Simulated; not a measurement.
Values are calculated unless marked as measured or tabulated.
The hassium ion Hs11+, 97 electrons, occupied as [Rn] 5f11. Code: a radial shooting solver on a logarithmic mesh with Libxc functionals. Model: scalar-relativistic Kohn-Sham, PBE, spin-polarised, spherical densities, point nucleus; open shells are filled with parallel spins first (spin-orbit coupling, left out, can overturn this in heavy ions).

Radial electron density D(r) = 4 pi r^2 rho(r):

r (bohr),D(r) (e/bohr),spin D(r)
0.0006167,34.04,-0.0000304
0.0007122,39.76,-0.0000352
0.0008225,46.27,-0.0000407
0.0009499,53.65,-0.0000467
0.001088,61.44,-0.0000529
0.001257,70.56,-0.0000599
0.001452,80.56,-0.0000674
0.001676,91.35,-0.0000751
0.001921,102.1,-0.0000823
0.002218,113.9,-0.0000897
0.002562,125.7,-0.0000965
0.002958,137.2,-0.000102
0.003389,147.1,-0.000107
0.003914,156.1,-0.000110
0.004521,162.8,-0.000112
0.005221,166.7,-0.000114
0.005981,167.4,-0.000118
0.006908,165.0,-0.000127
0.007978,159.7,-0.000146
0.009213,152.7,-0.000182
0.01056,146.2,-0.000237
0.01219,141.6,-0.000327
0.01408,141.9,-0.000453
0.01626,148.8,-0.000617
0.01863,162.0,-0.000794
0.02151,181.4,-0.000973
0.02484,202.0,-0.00107
0.02869,218.1,-0.000927
0.03287,223.9,-0.000233
0.03796,217.6,0.00189
0.04384,201.5,0.00727
0.05063,184.3,0.0198
0.05801,176.6,0.0446
0.067,183.9,0.0967
0.07737,203.0,0.193
0.08936,219.6,0.356
0.1024,218.8,0.586
0.1182,196.6,0.907
0.1365,165.9,1.26
0.1577,148.3,1.55
0.1807,152.7,1.64
0.2086,167.1,1.41
0.241,167.6,0.877
0.2783,142.5,0.264
0.3188,106.4,-0.0210
0.3682,76.75,0.363
0.4252,66.16,1.55
0.4911,66.51,3.18
0.5626,64.63,4.51
0.6498,55.55,5.11
0.7504,43.10,4.70
0.8667,32.03,3.60
0.9929,23.72,2.35
1.147,16.17,1.24
1.324,9.585,0.517
1.529,4.630,0.162
1.752,1.853,0.0377
2.024,0.5303,0.00395
2.337,0.1081,-0.000409
2.699,0.01484,-0.000208
3.092,0.001503,-0.0000348

D(r) has 5 maxima, at r = 0.00579, 0.0329, 0.0953, 0.226, 0.503 bohr, and minima at 0.0131, 0.0585, 0.163, 0.443 bohr, inside which lie 1.79, 10.56, 30.17, 63.24 electrons.

Time and hardware: the run behind this took 0.42 s on one thread (processor not recorded).
